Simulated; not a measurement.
Reaction (ligand exchange at a B–C bond): `BCB(C)O` + `[OH][Al]([OH])[F]` → `B[O][Al]([OH])[F]` + `CB(C)O`

Calculated with an electronic-structure code (gas phase, PBE0-D4/def2-TZVP geometries, no zero-point term in ΔE). CBS: MP2 limit from def2 TZ/QZ plus the TZ coupled-cluster correction, frozen cores. DFT in def2-TZVPP. B3LYP here is the variant with VWN-RPA as its local correlation; programs differ in this. HSE06 is defined as in plane-wave codes. One conformer a species, not always the lowest.

| level | ΔE (kJ/mol) | difference from CCSD(T)/CBS |
| --- | --- | --- |
| B97M-V | -123.9 | -3.0 |
| B3LYP-D4 | -127.9 | -7.0 |
| HSE06-D4 | -117.8 | 3.1 |
| ωB97M-V | -121.6 | -0.7 |
| B2PLYP | -128.6 | -7.7 |
| r2SCANh | -122.0 | -1.1 |
| r2SCAN0 | -123.3 | -2.4 |
| LC-ωPBE | -120.9 | 0.0 |
| SCS-MP2/def2-TZVPP | -125.5 | -4.6 |
| CCSD(T)/def2-TZVPP | -122.6 | -1.7 |
| CCSD(T)/CBS | -120.9 | 0 |

Largest T1 diagnostic among the species: 0.013.

Leaving LDA and LC-ωPBE aside and taking each functional with its dispersion term where it has one, the values, not all of them listed here, spread over 22.7 kJ/mol, from BHLYP-D4 to revPBE-D4. From PBE to PBE0 (25 % exact exchange), in def2-TZVPP and without D4, ΔE moves by −3.3 kJ/mol. The D4 term adds +3.3 kJ/mol with B3LYP and +1.8 kJ/mol with PBE0; it sums over pairs of atoms, weighted by their polarisabilities, and B3LYP, whose exchange is more repulsive, gets the larger term.

CCSD(T)/CBS has its own doubt, a few kJ/mol and more with outer-core shells, so smaller differences from it don't rank the levels.

Wall times of runs on species here (6 to 13 atoms): revPBE-D4/def2-TZVPP single point (4 runs), 1.5 to 4.1 s each on 2 to 4 threads; HSE06-D4/def2-TZVPP single point (2 runs), 2.6 to 4 s each on 2 threads; B97M-V/def2-TZVPP single point (4 runs), 7.5 to 11 s each on 2 to 4 threads; PBE0-D4/def2-TZVP vibrational analysis (4 runs), 79 s to 3.3 min each on 2 to 4 threads. The processor was Arm Neoverse V1 (where recorded). Some hosts were shared, so the times are rough. The program was a development build.
